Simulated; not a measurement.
Mulliken charges of CH₅B₂NO (`B/C=N\BO`) from PBE/def2-TZVPP (PBE0-D4/def2-TZVP geometry).

```csv
atom,x (Å),y (Å),z (Å),charge (e)
B1,-0.223,-0.774,1.224,-0.145
C2,1.047,0.081,1.235,-0.011
N3,0.701,0.472,0.094,0.024
B4,-0.215,0.583,-0.974,0.027
O5,-0.002,-0.132,-2.113,-0.236
H6,-1.225,-0.283,1.655,0.022
H7,-0.185,-1.877,0.771,0.024
H8,1.934,0.431,1.761,0.122
H9,-1.097,1.386,-0.862,-0.032
H10,-0.653,0.062,-2.788,0.205
```

Task: By hand: the dipole of these point charges (1 e Å = 4.8032 D).

Result: Σ q r = (0.138, 0.139, 0.009) e Å, of length 0.196 e Å = 0.94 D.

Task: How does the dipole of the full density compare? (Best estimate.)

Result: the program gave: (0.055, 0.216, -0.066) e Å, 1.12 D; the point charges give 0.84 times that, at 36° from its direction.

Point charges leave out the atoms' own dipoles, such as those of lone pairs, and Mulliken's split depends on the basis, so the two needn't agree.

Wall-clock times of runs on this molecule (10 atoms): PBE0-D4/def2-TZVPP single point, 3.5 s; PBE0-D4/def2-TZVP relaxation, 48 s; PBE0-D4/def2-TZVP vibrational analysis, 2.8 min. They ran on 2 threads of Arm Neoverse V2. The hosts were shared with other jobs. The program was a development build.
